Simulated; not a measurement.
## Nudged elastic band run: CH7BFGeN

Input file:

```yaml
crystal:
  periodic: [false, false, false]
  atoms:
    - { symbol: B, position_ang: [-1.558495, -0.131671, 1.585186] }
    - { symbol: C, position_ang: [-0.337752, -0.464643, 0.65506] }
    - { symbol: F, position_ang: [-1.864967, -0.972054, 2.576969] }
    - { symbol: "N", position_ang: [0.024454, 0.590818, -0.278581] }
    - { symbol: Ge, position_ang: [1.43451, 0.343533, -1.456167] }
    - { symbol: H, position_ang: [-2.277493, 0.848529, 1.450123] }
    - { symbol: H, position_ang: [-0.578925, -1.464021, 0.186129] }
    - { symbol: H, position_ang: [0.525031, -0.702208, 1.324821] }
    - { symbol: H, position_ang: [-0.795265, 1.030222, -0.710043] }
    - { symbol: H, position_ang: [1.505713, 1.614508, -2.339939] }
    - { symbol: H, position_ang: [2.718365, 0.178195, -0.600526] }
    - { symbol: H, position_ang: [1.281625, -0.926208, -2.359032] }
basis:
  gaussian: { orbitals: def2-SVP }
hamiltonian:
  xc: pbe
  dispersion: d4
neb:
  order_check: false
  images: 5
  f_tol: 0.05
  max_iterations: 60
  final_atoms:
    - { symbol: B, position_ang: [-1.47572087, -0.05078711, 1.54553611] }
    - { symbol: C, position_ang: [-0.26634185, -0.49975462, 0.64770034] }
    - { symbol: F, position_ang: [0.88264818, -0.82024846, 1.33900558] }
    - { symbol: "N", position_ang: [0.13639909, 0.40665019, -0.44850195] }
    - { symbol: Ge, position_ang: [1.46625663, -0.56601548, -1.89210786] }
    - { symbol: H, position_ang: [-2.42838635, 0.47460787, 1.00204175] }
    - { symbol: H, position_ang: [-1.50461468, -0.32490435, 2.72561545] }
    - { symbol: H, position_ang: [-0.63291426, -1.4379793, 0.12967918] }
    - { symbol: H, position_ang: [-0.69354315, 0.69339983, -0.98742891] }
    - { symbol: H, position_ang: [2.75118219, 0.04975558, -1.14950144] }
    - { symbol: H, position_ang: [0.55364814, 1.26904797, -0.06462274] }
    - { symbol: H, position_ang: [1.28818792, 0.75122789, -2.81341551] }
  initial_path:
    images:
      - { positions_ang: [[-1.558495, -0.131671, 1.585186], [-0.337752, -0.464643, 0.65506], [-1.864967, -0.972054, 2.576969], [0.024454, 0.590818, -0.278581], [1.43451, 0.343533, -1.456167], [-2.277493, 0.848529, 1.450123], [-0.578925, -1.464021, 0.186129], [0.525031, -0.702208, 1.324821], [-0.795265, 1.030222, -0.710043], [1.505713, 1.614508, -2.339939], [2.718365, 0.178195, -0.600526], [1.281625, -0.926208, -2.359032]] }
      - { positions_ang: [[-1.55716865, -0.22325315, 1.51325006], [-0.27523023, -0.38343475, 0.67331344], [-1.05830338, -0.42131491, 2.20590473], [-0.04313864, 0.48243423, -0.41041793], [1.44179502, 0.34820966, -1.45168379], [-2.37129625, 0.54677301, 1.21428218], [-0.94533422, -1.22224822, 0.94927566], [0.47787472, -0.87099441, 1.12509291], [-0.78452464, 0.544282, -0.86932942], [1.77492307, 1.54682629, -1.77322351], [2.11032996, -0.04829656, -0.60460412], [1.30687424, -0.3539832, -2.5378602]] }
      - { positions_ang: [[-1.5558423, -0.3148353, 1.44131412], [-0.21270847, -0.30222651, 0.69156687], [-0.25163976, 0.12942419, 1.83484046], [-0.11073128, 0.37405046, -0.54225487], [1.44908005, 0.35288632, -1.44720058], [-2.4650995, 0.24501703, 0.97844137], [-1.31174343, -0.98047544, 1.71242232], [0.43071844, -1.03978082, 0.92536483], [-0.77378428, 0.058342, -1.02861585], [2.04413315, 1.47914458, -1.20650802], [1.50229491, -0.27478812, -0.60868224], [1.33212348, 0.21824161, -2.71668841]] }
      - { positions_ang: [[-1.55451596, -0.40641745, 1.36937818], [-0.1501867, -0.22101826, 0.70982031], [0.55502386, 0.68016328, 1.46377619], [-0.17832392, 0.2656667, -0.6740918], [1.45636507, 0.35756299, -1.44271737], [-2.55890276, -0.05673896, 0.74260055], [-1.67815265, -0.73870266, 2.47556899], [0.38356216, -1.20856724, 0.72563674], [-0.76304392, -0.42759799, -1.18790227], [2.31334322, 1.41146287, -0.63979253], [0.89425987, -0.50127968, -0.61276037], [1.35737272, 0.79046641, -2.89551661]] }
      - { positions_ang: [[-1.52825093, -0.28787401, 1.42809749], [-0.18890509, -0.31393038, 0.68911365], [0.66423197, 0.18002604, 1.42218598], [-0.07341625, 0.31266119, -0.59889519], [1.45966225, 0.0497035, -1.5925142], [-2.51539729, 0.12037665, 0.82908095], [-1.62030666, -0.60076989, 2.55891781], [0.04473669, -1.28503793, 0.52698422], [-0.739877, -0.05393205, -1.12107782], [2.45928955, 0.95756044, -0.8096955], [0.78072262, 0.08882953, -0.43004782], [1.33431112, 0.7773869, -2.86814958]] }
      - { positions_ang: [[-1.5019859, -0.16933056, 1.4868168], [-0.22762347, -0.4068425, 0.668407], [0.77344008, -0.32011121, 1.38059578], [0.03149142, 0.35965569, -0.52369857], [1.46295944, -0.25815599, -1.74231103], [-2.47189182, 0.29749226, 0.91556135], [-1.56246067, -0.46283712, 2.64226663], [-0.29408879, -1.36150862, 0.3283317], [-0.71671007, 0.31973389, -1.05425337], [2.60523587, 0.50365801, -0.97959847], [0.66718538, 0.67893875, -0.24733528], [1.31124952, 0.76430739, -2.84078254]] }
      - { positions_ang: [[-1.47572087, -0.05078711, 1.54553611], [-0.26634185, -0.49975462, 0.64770034], [0.88264818, -0.82024846, 1.33900558], [0.13639909, 0.40665019, -0.44850195], [1.46625663, -0.56601548, -1.89210786], [-2.42838635, 0.47460787, 1.00204175], [-1.50461468, -0.32490435, 2.72561545], [-0.63291426, -1.4379793, 0.12967918], [-0.69354315, 0.69339983, -0.98742891], [2.75118219, 0.04975558, -1.14950144], [0.55364814, 1.26904797, -0.06462274], [1.28818792, 0.75122789, -2.81341551]] }
```

Launched with:

```bash
$ dft run input.yaml --threads 2 --pin off --max-ram 3072MiB --backend cpu --events-out ev --progress --plain --runs-dir out
```

Output, in part (warnings, iteration lines):

```
NEB end point (image 0): max|allowed force component| = 3.873e-2 eV/Å (the criterion of neb.relax_end_points is 1.000e-2)
NEB end point (image 6): max|allowed force component| = 1.857e-2 eV/Å (the criterion of neb.relax_end_points is 1.000e-2)
NEB iter   1: max|band force component| = 9.185e1 eV/Å  barrier→ = 25.7659 eV  barrier← = 22.9534 eV  Δτ_max = 0.2000 Å  (283 SCF iters)
NEB iter   2: max|band force component| = 2.941e1 eV/Å  barrier→ = 9.4882 eV  barrier← = 6.6757 eV  Δτ_max = 0.2000 Å  (178 SCF iters)
NEB iter   3: max|band force component| = 1.613e1 eV/Å  barrier→ = 5.6230 eV  barrier← = 2.8105 eV  Δτ_max = 0.1961 Å  (175 SCF iters)
NEB iter   4: max|band force component| = 6.833e0 eV/Å  barrier→ = 4.7873 eV  barrier← = 1.9748 eV  Δτ_max = 0.2000 Å  (179 SCF iters)
NEB iter   5: max|band force component| = 3.660e0 eV/Å  barrier→ = 4.2084 eV  barrier← = 1.3959 eV  Δτ_max = 0.1966 Å  (160 SCF iters)
NEB iter   6: max|band force component| = 1.963e0 eV/Å  barrier→ = 3.9834 eV  barrier← = 1.1709 eV  Δτ_max = 0.1986 Å  (165 SCF iters)
NEB iter   7: max|band force component| = 1.463e0 eV/Å  barrier→ = 3.8284 eV  barrier← = 1.0159 eV  Δτ_max = 0.2000 Å  (162 SCF iters)
NEB iter   8: max|band force component| = 1.251e0 eV/Å  barrier→ = 3.6480 eV  barrier← = 0.8355 eV  Δτ_max = 0.2000 Å  (175 SCF iters)
NEB iter   9: max|band force component| = 1.136e0 eV/Å  barrier→ = 3.4814 eV  barrier← = 0.6689 eV  Δτ_max = 0.2000 Å  (175 SCF iters)
NEB iter  10: max|band force component| = 9.215e-1 eV/Å  barrier→ = 3.5965 eV  barrier← = 0.7840 eV  Δτ_max = 0.2000 Å  (162 SCF iters)
NEB iter  11: max|band force component| = 1.098e0 eV/Å  barrier→ = 3.4737 eV  barrier← = 0.6612 eV  Δτ_max = 0.1012 Å  (168 SCF iters)
NEB iter  12: max|band force component| = 1.045e0 eV/Å  barrier→ = 3.3056 eV  barrier← = 0.4930 eV  Δτ_max = 0.1007 Å  (151 SCF iters)
NEB iter  13: max|band force component| = 9.560e-1 eV/Å  barrier→ = 3.3465 eV  barrier← = 0.5340 eV  Δτ_max = 0.1009 Å  (152 SCF iters)
NEB iter  14: max|band force component| = 6.099e-1 eV/Å  barrier→ = 3.3250 eV  barrier← = 0.5125 eV  Δτ_max = 0.1006 Å  (157 SCF iters)
NEB iter  15: max|band force component| = 1.595e0 eV/Å  barrier→ = 3.3666 eV  barrier← = 0.5541 eV  CI = image 4  Δτ_max = 0.2000 Å  (150 SCF iters)
NEB iter  16: max|band force component| = 1.039e0 eV/Å  barrier→ = 3.1763 eV  barrier← = 0.3637 eV  CI = image 4  Δτ_max = 0.2000 Å  (151 SCF iters)
NEB iter  17: max|band force component| = 1.143e0 eV/Å  barrier→ = 3.1218 eV  barrier← = 0.3093 eV  CI = image 5  Δτ_max = 0.1008 Å  (154 SCF iters)
NEB iter  18: max|band force component| = 1.090e0 eV/Å  barrier→ = 3.1562 eV  barrier← = 0.3437 eV  CI = image 4  Δτ_max = 0.1976 Å  (149 SCF iters)
NEB iter  19: max|band force component| = 7.772e-1 eV/Å  barrier→ = 3.0952 eV  barrier← = 0.2827 eV  CI = image 5  Δτ_max = 0.1977 Å  (150 SCF iters)
NEB iter  20: max|band force component| = 8.904e-1 eV/Å  barrier→ = 3.2543 eV  barrier← = 0.4417 eV  CI = image 5  Δτ_max = 0.1000 Å  (152 SCF iters)
NEB iter  21: max|band force component| = 3.247e-1 eV/Å  barrier→ = 3.1220 eV  barrier← = 0.3095 eV  CI = image 5  Δτ_max = 0.1996 Å  (149 SCF iters)
NEB iter  22: max|band force component| = 6.622e-1 eV/Å  barrier→ = 3.0997 eV  barrier← = 0.2872 eV  CI = image 4  Δτ_max = 0.0993 Å  (149 SCF iters)
NEB iter  23: max|band force component| = 7.352e-1 eV/Å  barrier→ = 3.0510 eV  barrier← = 0.2384 eV  CI = image 4  Δτ_max = 0.1998 Å  (152 SCF iters)
NEB iter  24: max|band force component| = 2.313e0 eV/Å  barrier→ = 3.0410 eV  barrier← = 0.2285 eV  CI = image 5  Δτ_max = 0.0997 Å  (161 SCF iters)
NEB iter  25: max|band force component| = 1.363e0 eV/Å  barrier→ = 3.0461 eV  barrier← = 0.2335 eV  CI = image 5  Δτ_max = 0.2000 Å  (149 SCF iters)
NEB iter  26: max|band force component| = 4.381e0 eV/Å  barrier→ = 3.1662 eV  barrier← = 0.3537 eV  CI = image 4  Δτ_max = 0.1015 Å  (154 SCF iters)
NEB iter  27: max|band force component| = 1.250e0 eV/Å  barrier→ = 3.0887 eV  barrier← = 0.2762 eV  CI = image 4  Δτ_max = 0.1997 Å  (159 SCF iters)
NEB iter  28: max|band force component| = 1.216e0 eV/Å  barrier→ = 2.9799 eV  barrier← = 0.1673 eV  CI = image 4  Δτ_max = 0.1979 Å  (161 SCF iters)
NEB iter  29: max|band force component| = 1.323e0 eV/Å  barrier→ = 3.0670 eV  barrier← = 0.2545 eV  CI = image 5  Δτ_max = 0.1001 Å  (159 SCF iters)
NEB iter  30: max|band force component| = 1.417e0 eV/Å  barrier→ = 3.0509 eV  barrier← = 0.2384 eV  CI = image 5  Δτ_max = 0.1977 Å  (150 SCF iters)
NEB iter  31: max|band force component| = 1.227e0 eV/Å  barrier→ = 3.0954 eV  barrier← = 0.2829 eV  CI = image 5  Δτ_max = 0.1999 Å  (149 SCF iters)
NEB iter  32: max|band force component| = 1.517e0 eV/Å  barrier→ = 2.9645 eV  barrier← = 0.1519 eV  CI = image 5  Δτ_max = 0.1011 Å  (156 SCF iters)
NEB iter  33: max|band force component| = 1.098e0 eV/Å  barrier→ = 3.0037 eV  barrier← = 0.1912 eV  CI = image 5  Δτ_max = 0.1958 Å  (152 SCF iters)
NEB iter  34: max|band force component| = 1.007e0 eV/Å  barrier→ = 3.0549 eV  barrier← = 0.2424 eV  CI = image 5  Δτ_max = 0.2000 Å  (147 SCF iters)
NEB iter  35: max|band force component| = 1.053e0 eV/Å  barrier→ = 2.9876 eV  barrier← = 0.1750 eV  CI = image 4  Δτ_max = 0.2000 Å  (149 SCF iters)
NEB iter  36: max|band force component| = 4.730e-1 eV/Å  barrier→ = 2.9386 eV  barrier← = 0.1261 eV  CI = image 4  Δτ_max = 0.1992 Å  (151 SCF iters)
NEB iter  37: max|band force component| = 1.267e0 eV/Å  barrier→ = 2.8910 eV  barrier← = 0.0785 eV  CI = image 5  Δτ_max = 0.0991 Å  (151 SCF iters)
NEB iter  38: max|band force component| = 6.676e-1 eV/Å  barrier→ = 2.9311 eV  barrier← = 0.1186 eV  CI = image 5  Δτ_max = 0.2000 Å  (152 SCF iters)
NEB iter  39: max|band force component| = 1.381e0 eV/Å  barrier→ = 3.0783 eV  barrier← = 0.2658 eV  CI = image 5  Δτ_max = 0.1005 Å  (158 SCF iters)
NEB iter  40: max|band force component| = 4.423e-1 eV/Å  barrier→ = 2.9835 eV  barrier← = 0.1710 eV  CI = image 5  Δτ_max = 0.1974 Å  (158 SCF iters)
NEB iter  41: max|band force component| = 4.487e-1 eV/Å  barrier→ = 3.1153 eV  barrier← = 0.3028 eV  CI = image 5  Δτ_max = 0.2000 Å  (149 SCF iters)
NEB iter  42: max|band force component| = 4.939e-1 eV/Å  barrier→ = 2.9513 eV  barrier← = 0.1387 eV  CI = image 4  Δτ_max = 0.1006 Å  (149 SCF iters)
NEB iter  43: max|band force component| = 2.260e-1 eV/Å  barrier→ = 2.9173 eV  barrier← = 0.1048 eV  CI = image 4  Δτ_max = 0.1975 Å  (150 SCF iters)
NEB iter  44: max|band force component| = 9.898e-1 eV/Å  barrier→ = 2.8953 eV  barrier← = 0.0827 eV  CI = image 5  Δτ_max = 0.1005 Å  (154 SCF iters)
NEB iter  45: max|band force component| = 8.164e-1 eV/Å  barrier→ = 2.9111 eV  barrier← = 0.0986 eV  CI = image 4  Δτ_max = 0.1016 Å  (149 SCF iters)
NEB iter  46: max|band force component| = 9.820e-1 eV/Å  barrier→ = 2.8980 eV  barrier← = 0.0855 eV  CI = image 4  Δτ_max = 0.0504 Å  (149 SCF iters)
NEB iter  47: max|band force component| = 6.900e-1 eV/Å  barrier→ = 2.8897 eV  barrier← = 0.0772 eV  CI = image 4  Δτ_max = 0.0503 Å  (151 SCF iters)
NEB iter  48: max|band force component| = 4.743e-1 eV/Å  barrier→ = 2.8849 eV  barrier← = 0.0724 eV  CI = image 4  Δτ_max = 0.1018 Å  (153 SCF iters)
NEB iter  49: max|band force component| = 6.762e-1 eV/Å  barrier→ = 2.8804 eV  barrier← = 0.0679 eV  CI = image 4  Δτ_max = 0.1005 Å  (150 SCF iters)
NEB iter  50: max|band force component| = 7.529e-1 eV/Å  barrier→ = 2.8769 eV  barrier← = 0.0643 eV  CI = image 4  Δτ_max = 0.1017 Å  (150 SCF iters)
NEB iter  51: max|band force component| = 8.520e-1 eV/Å  barrier→ = 2.8854 eV  barrier← = 0.0729 eV  CI = image 4  Δτ_max = 0.0500 Å  (150 SCF iters)
NEB iter  52: max|band force component| = 9.086e-1 eV/Å  barrier→ = 2.8840 eV  barrier← = 0.0714 eV  CI = image 4  Δτ_max = 0.0503 Å  (154 SCF iters)
NEB iter  53: max|band force component| = 7.879e-1 eV/Å  barrier→ = 2.8819 eV  barrier← = 0.0694 eV  CI = image 4  Δτ_max = 0.0998 Å  (152 SCF iters)
NEB iter  54: max|band force component| = 5.882e-1 eV/Å  barrier→ = 2.8706 eV  barrier← = 0.0581 eV  CI = image 4  Δτ_max = 0.1997 Å  (147 SCF iters)
NEB iter  55: max|band force component| = 5.158e-1 eV/Å  barrier→ = 2.8540 eV  barrier← = 0.0415 eV  CI = image 4  Δτ_max = 0.1964 Å  (154 SCF iters)
NEB iter  56: max|band force component| = 1.039e0 eV/Å  barrier→ = 2.8522 eV  barrier← = 0.0396 eV  CI = image 4  Δτ_max = 0.1000 Å  (158 SCF iters)
NEB iter  57: max|band force component| = 6.113e-1 eV/Å  barrier→ = 2.8490 eV  barrier← = 0.0365 eV  CI = image 4  Δτ_max = 0.1010 Å  (153 SCF iters)
NEB iter  58: max|band force component| = 6.410e-1 eV/Å  barrier→ = 2.8510 eV  barrier← = 0.0385 eV  CI = image 4  Δτ_max = 0.0500 Å  (149 SCF iters)
NEB iter  59: max|band force component| = 6.084e-1 eV/Å  barrier→ = 2.8485 eV  barrier← = 0.0359 eV  CI = image 4  Δτ_max = 0.0503 Å  (153 SCF iters)
NEB iter  60: max|band force component| = 6.309e-1 eV/Å  barrier→ = 2.8488 eV  barrier← = 0.0362 eV  CI = image 4  Δτ_max = 0.0250 Å  (154 SCF iters)
Error: NEB band did not converge after 60 iterations: max|band force component| = 6.31e-1 eV/Å (threshold 5.0e-2); raise `neb.max_iterations` in a new run, which can start from the last band evaluated (`neb.initial_path`, with `crystal.atoms` and `neb.final_atoms` set to its first and last images), …
```

It did not converge within its limit. The band didn't meet its force threshold, so its energies are provisional: the largest band force was still 0.63 eV/Å, and over the last iterations the top stayed at 2.85 eV. Neighbouring images lie up to 3.8 Å apart, so the band is torn or far too coarse. Inner images lie below an end point, which means an intermediate or an end that isn't the lowest structure nearby. The orbitals stay closed-shell, which can raise the energy where a bond breaks towards radicals; this wasn't checked here.

Final band (atoms are numbered from 1 in the order of the input):

```tsv
image	path coordinate (Å)	energy (kJ/mol)	B1–F3 (Å)	C2–H7 (Å)	Ge5–H11 (Å)
0	0.00	0.0	1.34	1.13	1.55
1	3.29	10.4	1.34	1.12	1.55
2	6.58	10.3	1.33	1.13	1.55
3	9.74	102.2	1.46	2.42	1.54
4	12.91	274.9	1.78	2.40	2.66
5	16.69	261.4	1.41	2.33	2.58
6	20.43	271.4	2.49	2.43	2.75
```

Run time: 7.5 min on 2 threads of AMD EPYC 9R14 (Zen 4), on a shared host, peak memory 0.19 GiB.
